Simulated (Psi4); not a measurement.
H5ClGaN (SMILES N.[Cl][GaH2]), singlet, geometry from GFN2-xTB (such geometries of metal compounds can be far from the true shape); PBE0/6-31G, TDA (Psi4 1.11).

Input for Psi4:
```
memory 2 GB

molecule mol {
0 1
Ga   -0.371945   -0.398094    0.293021
H     0.202844   -1.422217    1.306234
H    -1.845003   -0.584732   -0.155397
Cl    0.382334    1.539885    0.346647
N     0.616155   -1.149985   -1.522194
H     0.357048   -0.572219   -2.321863
H     0.373848   -2.115765   -1.736078
H     1.628787   -1.092308   -1.414171
symmetry c1
}

set {
  basis 6-31g
  reference rks
  puream true
  save_jk true
  tdscf_states [5]
  tdscf_tda true
  d_convergence 1e-8
}

energy('td-pbe0')
print_variables()
```

Task: What does Psi4 print? Leave out banner, timings and long lists.

Result: 
```
   => Loading Basis Set <=

    Name: 6-31G
    Role: ORBITAL
    Keyword: BASIS

         ---------------------------------------------------------
                                   SCF
               by Justin Turney, Rob Parrish, Andy Simmonett
                          and Daniel G. A. Smith
                              RKS Reference
         ---------------------------------------------------------

  ==> Geometry <==

    Molecular point group: c1
    Full point group: C1

    Geometry (in Angstrom), charge = 0, multiplicity = 1:

       Center              X                  Y                   Z               Mass
    ------------   -----------------  -----------------  -----------------  -----------------
         GA          -0.348229216406    -0.434481065582     0.238944324460    68.925573500000
         H            0.226559783594    -1.458604065582     1.252157324460     1.007825032230
         H           -1.821287216406    -0.621119065582    -0.209473675540     1.007825032230
         CL           0.406049783594     1.503497934418     0.292570324460    34.968852682000
         N            0.639870783594    -1.186372065582    -1.576270675540    14.003074004430
         H            0.380763783594    -0.608606065582    -2.375939675540     1.007825032230
         H            0.397563783594    -2.152152065582    -1.790154675540     1.007825032230
         H            1.652502783594    -1.128695065582    -1.468247675540     1.007825032230

  Running in c1 symmetry.

  Rotational constants: A =      0.27465  B =      0.11634  C =      0.08581 [cm^-1]
  Rotational constants: A =   8233.83144  B =   3487.69278  C =   2572.39420 [MHz]
  Nuclear repulsion =  273.404349256341845

  Charge       = 0
  Multiplicity = 1
  Electrons    = 60
  Nalpha       = 30
  Nbeta        = 30

  ==> Algorithm <==

  SCF Algorithm Type is DF.
  DIIS enabled.
  MOM disabled.
  Fractional occupation disabled.
  Guess Type is SAD.
  Energy threshold   = 1.00e-06
  Density threshold  = 1.00e-08
  Integral threshold = 1.00e-12

  ==> Primary Basis <==

  Basis Set: 6-31G
    Blend: 6-31G
    Number of shells: 33
    Number of basis functions: 59
    Number of Cartesian functions: 61
    Spherical Harmonics?: true
    Max angular momentum: 2

  ==> DFT Potential <==

   => LibXC <=

    Version 7.1.2
    S. Lehtola, C. Steigemann, M. J. T. Oliveira, and M. A. L. Marques,  SoftwareX 7, 1–5 (2018) (10.1016/j.softx.2017.11.002)

   => Composite Functional: PBE0 <=

    PBE0 Hyb-GGA Exchange-Correlation Functional

    C. Adamo and V. Barone,  J. Chem. Phys. 110, 6158 (1999) (10.1063/1.478522)
    M. Ernzerhof and G. E. Scuseria,  J. Chem. Phys. 110, 5029 (1999) (10.1063/1.478401)

    Deriv               =              1
    GGA                 =           TRUE
    Meta                =          FALSE

    Exchange Hybrid     =           TRUE
    MP2 Hybrid          =          FALSE

   => Exchange Functionals <=

    0.7500   Perdew, Burke & Ernzerhof

   => Exact (HF) Exchange <=

    0.2500               HF

   => Correlation Functionals <=

    1.0000   Perdew, Burke & Ernzerhof

   => LibXC Density Thresholds  <==

    XC_HYB_GGA_XC_PBEH:  1.00E-15

   => Molecular Quadrature <=

    Radial Scheme          =       TREUTLER
    Pruning Scheme         =           NONE
    Nuclear Scheme         =       TREUTLER

    Blocking Scheme        =         OCTREE
    BS radius alpha        =              1
    Pruning alpha          =              1
    Radial Points          =             75
    Spherical Points       =            302
    Total Points           =         173667
    Total Blocks           =           1361
    Max Points             =            256
    Max Functions          =             57
    Weights Tolerance      =       1.00E-15

   => Loading Basis Set <=

    Name: (6-31G AUX)
    Role: JKFIT
    Keyword: DF_BASIS_SCF

  ==> Integral Setup <==

  SCF_SUBTYPE=INCORE selected. In-core MEM_DF algorithm will be used.
[...]
  @DF-RKS Final Energy: -2441.88964973408065
    Total Energy =                      -2441.8896497340806491
[...]

  ==> Options <==

    Max number of iterations        = 60
    Eigenvector tolerance           = 1.0000e-06
    Max number of expansion vectors = 1500

  => Iterations <=
                           Max[D[value]]     Max[|R|]   # vectors
  DavidsonSolver iter   1:   2.89758e-01  4.66336e-02     20
  DavidsonSolver iter   2:   3.83942e-03  1.50760e-02     25
  DavidsonSolver iter   3:   2.72927e-04  4.18015e-03     30
  DavidsonSolver iter   4:   2.06741e-05  6.76235e-04     35
  DavidsonSolver iter   5:   5.64793e-07  8.77231e-05     40
  DavidsonSolver iter   6:   6.75954e-09  1.18318e-05     45
  DavidsonSolver iter   7:   1.91978e-10  1.62024e-06     47
  DavidsonSolver iter   8:   3.98981e-12  4.70677e-07     49      Converged

******************************************************************************************
**********                               WARNING                                **********
**********  Length-gauge rotatory strengths are **NOT** gauge-origin invariant  **********
******************************************************************************************

                                    Excitation Energy         Total Energy        Oscillator Strength             Rotatory Strength
     #   Sym: GS->ES (Trans)        au              eV              au          au (length)    au (velocity)    au (length)    au (velocity)
    ---- -------------------- --------------- --------------- --------------- --------------- --------------- --------------- ---------------
     1        A->A (1 A)       0.22664         6.16715        -2441.66301      0.0016          0.0019          0.0000          0.0000
     2        A->A (1 A)       0.25908         7.04985        -2441.63057      0.0225          0.0328          0.0000          0.0000
     3        A->A (1 A)       0.26869         7.31146        -2441.62096      0.1064          0.0681         -0.0000         -0.0000
     4        A->A (1 A)       0.28718         7.81448        -2441.60247      0.0071          0.0032         -0.0000         -0.0000
     5        A->A (1 A)       0.28877         7.85770        -2441.60088      0.0124          0.0128          0.0000          0.0000

Contributing excitations
Only contributions with abs(coeff) > 1.00e-01 will be printed:

Excited State    1 (1 A):   0.22664 au   201.04 nm f = 0.0016
  Sums of squares: Xssq =  1.000000e+00
     30a  ->  31a     0.995168 (99.036%)

Excited State    2 (1 A):   0.25908 au   175.87 nm f = 0.0225
  Sums of squares: Xssq =  1.000000e+00
     30a  ->  32a     0.991995 (98.405%)

Excited State    3 (1 A):   0.26869 au   169.58 nm f = 0.1064
  Sums of squares: Xssq =  1.000000e+00
     27a  ->  32a     0.106098 ( 1.126%)
     29a  ->  31a    -0.980605 (96.159%)

Excited State    4 (1 A):   0.28718 au   158.66 nm f = 0.0071
  Sums of squares: Xssq =  1.000000e+00
     28a  ->  31a    -0.974388 (94.943%)
     30a  ->  33a    -0.196274 ( 3.852%)

Excited State    5 (1 A):   0.28877 au   157.79 nm f = 0.0124
  Sums of squares: Xssq =  1.000000e+00
     27a  ->  31a     0.776424 (60.283%)
     29a  ->  32a     0.621980 (38.686%)

******************************************************************************************
**********                               WARNING                                **********
**********       The names of excited state variables changed between 1.5       **********
**********     and 1.6. For a quick solution, remove the symmetry specifier     **********
**********   from the variable name. For full details, see 'Notes on Psivars'   **********
**********                        in the documentation.                         **********
******************************************************************************************

  Variable Map:
  ----------------------------------------------------------------------------
[...]
  Array Variable Map:
  ----------------------------------------------------------------------------
[...]
[...]
```
